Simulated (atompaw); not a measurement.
# How hard is this Au (Z = 79) PAW (atompaw) potential?

- Element: gold
- Generator: atompaw 4.2.0.5
- Type: PAW
- Functional: LDA (PW92)
- Relativity: scalar-relativistic
- Frozen core: [Kr] 4d10 4f14
- Valence charge: 19
- Reference configuration: 5s2 5p6 5d10 6s1 6p0
- Partial waves: 5s (bound): rc 1.75 bohr; 6s (bound): rc 2.25 bohr; 5p (bound): rc 1.35 bohr; 6p (bound, empty): rc 1.80 bohr; 5d (bound): rc 2.25 bohr; 5d channel at 2.55 Ry: rc 2.25 bohr
- Local potential: troulliermartins scheme with l = 3 at 1 Ry, radius 1.55 bohr
- Core correction: smooth core density matched at 1.65 bohr
- Augmentation charge: besselshape compensation charge, radius 1.70 bohr; PAW radius 2.25 bohr; waves and projectors: custom polynom vanderbiltortho

The pseudo-atom Hamiltonian at the reference potential is diagonalised in spherical Bessel functions j_l(qr) that vanish at 20 bohr, with q² up to the cutoff. All-electron valence levels (Ry): 5s -7.9950, 6s -0.4471, 5p -4.4144, 6p -0.0648, 5d -0.5230.

Question: How do the lowest levels (Ry) of each channel move with the cutoff, and are there ghosts?

Answer:

```json
{"cutoff (Ry)": "8", "s #1": "-7.1517", "s #2": "-0.4409", "s #3": "0.0139", "p #1": "-0.7061", "p #2": "0.0195", "p #3": "0.0993", "d #1": "-0.0862", "d #2": "0.0736", "f #1": "0.1157", "Σ f·Δε (mRy)": "28310.1"}
{"cutoff (Ry)": "12", "s #1": "-7.9002", "s #2": "-0.4468", "s #3": "0.0134", "p #1": "-2.1154", "p #2": "-0.0336", "p #3": "0.0641", "d #1": "-0.4541", "d #2": "0.0705", "f #1": "0.1157", "Σ f·Δε (mRy)": "14672.6"}
{"cutoff (Ry)": "21", "s #1": "-7.9932", "s #2": "-0.4470", "s #3": "0.0134", "p #1": "-4.2200", "p #2": "-0.0644", "p #3": "0.0569", "d #1": "-0.5211", "d #2": "0.0703", "f #1": "0.1157", "Σ f·Δε (mRy)": "1189.1"}
{"cutoff (Ry)": "30", "s #1": "-7.9940", "s #2": "-0.4471", "s #3": "0.0134", "p #1": "-4.4062", "p #2": "-0.0647", "p #3": "0.0568", "d #1": "-0.5224", "d #2": "0.0703", "f #1": "0.1157", "Σ f·Δε (mRy)": "56.7"}
{"cutoff (Ry)": "40", "s #1": "-7.9949", "s #2": "-0.4471", "s #3": "0.0134", "p #1": "-4.4133", "p #2": "-0.0648", "p #3": "0.0568", "d #1": "-0.5229", "d #2": "0.0703", "f #1": "0.1157", "Σ f·Δε (mRy)": "7.6"}
{"cutoff (Ry)": "50", "s #1": "-7.9949", "s #2": "-0.4471", "s #3": "0.0134", "p #1": "-4.4135", "p #2": "-0.0648", "p #3": "0.0568", "d #1": "-0.5230", "d #2": "0.0703", "f #1": "0.1157", "Σ f·Δε (mRy)": "5.5"}
{"cutoff (Ry)": "70", "s #1": "-7.9950", "s #2": "-0.4471", "s #3": "0.0134", "p #1": "-4.4143", "p #2": "-0.0648", "p #3": "0.0568", "d #1": "-0.5230", "d #2": "0.0703", "f #1": "0.1157", "Σ f·Δε (mRy)": "0.5"}
{"cutoff (Ry)": "90", "s #1": "-7.9950", "s #2": "-0.4471", "s #3": "0.0134", "p #1": "-4.4143", "p #2": "-0.0648", "p #3": "0.0568", "d #1": "-0.5230", "d #2": "0.0703", "f #1": "0.1157", "Σ f·Δε (mRy)": "0.2"}
{"cutoff (Ry)": "400", "s #1": "-7.9950", "s #2": "-0.4471", "s #3": "0.0134", "p #1": "-4.4144", "p #2": "-0.0648", "p #3": "0.0568", "d #1": "-0.5230", "d #2": "0.0703", "f #1": "0.1157", "Σ f·Δε (mRy)": "0.0"}
```

Result: no extra level below or beside the all-electron valence levels (s, p, d, f tested); 10 mRy is reached at 40 Ry and 1 mRy at 70 Ry.

The atompaw run behind this took 9 s (wall time) on one thread (processor not recorded).
